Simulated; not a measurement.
Reactions of `N[SiH2][SbH][OH]`.

Program: an electronic-structure code. Geometries: PBE0-D4/def2-TZVP. ΔE: electronic, gas phase. CCSD(T)/CBS is the MP2 limit (def2-TZVPP, def2-QZVPP) plus CCSD(T) − MP2 in def2-TZVPP, frozen cores. This one scheme is used for every species. DFT in def2-TZVPP. B3LYP here is the variant with VWN-RPA as its local correlation; programs differ in this. def2 core potentials past Kr. For Sb outer-core shells are correlated without core-valence functions, which leaves a few kJ/mol of doubt a bond. One conformer a species, not always the lowest.

| reaction | CCSD(T)/CBS(def2) (kJ/mol) |
| --- | --- |
| `N[SiH2][SbH][OH]` + `N[SiH](N)F` → `N[SiH2]N[SiH](N)F` + `[OH][SbH2]` | -46 |
| `N[SiH2][SbH][OH]` → `[OH][SbH2]` + `N[SiH]` | 183 |
| `N[SiH2][SbH][OH]` → `[NH2][SbH][OH]` + `[SiH2]` | 300 |
| `N[SiH2][SbH][OH]` + `CBCl` → `N[SiH2]CBCl` + `[OH][SbH2]` | ? |
| `N[SiH2][SbH][OH]` + `OB(O)Cl` → `N[SiH2]B(O)Cl` + `[OH][SbH][OH]` | 141 |
| `N[SiH2][SbH][OH]` + `N[SiH](O)F` → `N[SiH2]O[SiH](N)F` + `[OH][SbH2]` | -101 |
| `N[SiH2][SbH][OH]` + `C=C` → `C=C[SiH2]N` + `[OH][SbH2]` | 24 |
| `N[SiH2][SbH][OH]` + `C=N` → `C=[N][SbH][OH]` + `N[SiH3]` | ? |

**Question.** Fill in the missing values. (Estimate.)

**Answer.** Computed: `N[SiH2][SbH][OH]` + `CBCl` → `N[SiH2]CBCl` + `[OH][SbH2]`: +11.6 kJ/mol; `N[SiH2][SbH][OH]` + `C=N` → `C=[N][SbH][OH]` + `N[SiH3]`: +16.8 kJ/mol.

Largest T1 diagnostic: 0.015, for `C=[N][SbH][OH]`.

Wall-clock times of runs on species here (3 to 14 atoms): PBE0-D4/def2-TZVPP single point (19 runs), 0.25 to 10 s each on 2 to 4 threads, plus one NVIDIA H100 GPU for 2 of the runs; PBE0-D4/def2-TZVP vibrational analysis (14 runs), 0.9 s to 5.3 min each on 2 to 4 threads. They ran on various AMD EPYC, Arm Neoverse and Intel Xeon processors (where recorded). Some hosts and some GPUs were shared, so the times are rough. The program was a development build.
